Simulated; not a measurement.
Two isomers of CH4ClGaSe: A = `C[Se][GaH][Cl]`, B = `[CH3][Ga]([Cl])[SeH]`.

Calculated with an electronic-structure code (gas phase, PBE0-D4/def2-TZVP geometries, no zero-point term in ΔE). CCSD(T)/CBS adds triple-zeta CCSD(T) − MP2 to the extrapolated MP2 energy (def2 sets, frozen cores). Functionals use def2-TZVPP. B3LYP here is the variant with VWN-RPA as its local correlation; programs differ in this. For Ga, Se outer-core shells are correlated without core-valence functions, which leaves a few kJ/mol of doubt a bond. Scalar relativity is left out up to krypton. One conformer a species, not always the lowest.

A:

```xyz
8

C     1.0257    0.9087    0.4408
Se    0.8532   -0.1411   -1.2049
Ga   -1.1538   -1.1832   -0.7875
Cl   -2.0676   -0.7174    1.1052
H     0.9461    0.2625    1.3105
H     2.0136    1.3640    0.4022
H     0.2606    1.6795    0.4728
H    -1.8777   -2.1730   -1.7390
```

B:

Z-matrix (Å, degrees):
```
C
Ga 1 1.950
H 1 1.090 2 111.3
H 1 1.092 2 109.3 3 120.9
H 1 1.092 2 109.4 3 -120.9
Cl 2 2.155 1 119.3 3 179.8
Se 2 2.319 1 125.9 3 -0.2
H 7 1.468 2 91.8 1 -180.0
```

(1) Which isomer does CCSD(T)/CBS put lower? Give the gap. (An estimate is asked.)

(2) Give E(B) − E(A) in kJ/mol with CCSD(T)/def2-SVP, B3LYP, PBE-D4, BLYP-D4, CCSD(T)/def2-TZVPP, ωB97M-V, B2PLYP. (Estimate.)

(3) Does the order hold for the free energy at 298.15 K (harmonic terms from PBE0-D4)? (Estimate.)

Largest T1 diagnostic: 0.011.

Answers

(1) The program gave: B, by 50.2 kJ/mol.

(2) Computed: CCSD(T)/def2-SVP -53.5, B3LYP -47.5, PBE-D4 -44.7, BLYP-D4 -42.1, CCSD(T)/def2-TZVPP -49.1, ωB97M-V -47.8, B2PLYP -48.3. None reverses the order clearly.

(3) The calculation gave: Yes: G(B) − G(A) = -52.7 kJ/mol, for one conformer each. Modes under 60 cm⁻¹, often nearly free rotors, make the harmonic entropy too high.

At CCSD(T), def2-SVP lies −3.4 kJ/mol from the extrapolated value and def2-TZVPP +1.0 kJ/mol. Leaving LDA and LC-ωPBE aside and taking each functional with its dispersion term where it has one, the values, not all of them listed here, spread over 8.4 kJ/mol, from PBE-QIDH to revPBE-D4.

Wall times of runs on species here (8 atoms): BLYP-D4/def2-TZVPP single point (2 runs), 1.3 to 2.7 s each on 2 to 4 threads; LC-wPBE/def2-TZVPP single point (2 runs), 2 to 4 s each on 2 to 4 threads; wB97M-V/def2-TZVPP single point (2 runs), 8 to 18 s each on 2 to 4 threads; PBE0-D4/def2-TZVP vibrational analysis (2 runs), 1.7 to 2.1 min each on 2 to 4 threads, plus one NVIDIA H100 GPU for one of the runs. They ran on AMD EPYC 7R13 or Intel Xeon Platinum 8488C. The hosts and some GPUs were shared, so the times are rough. The program was a development build.
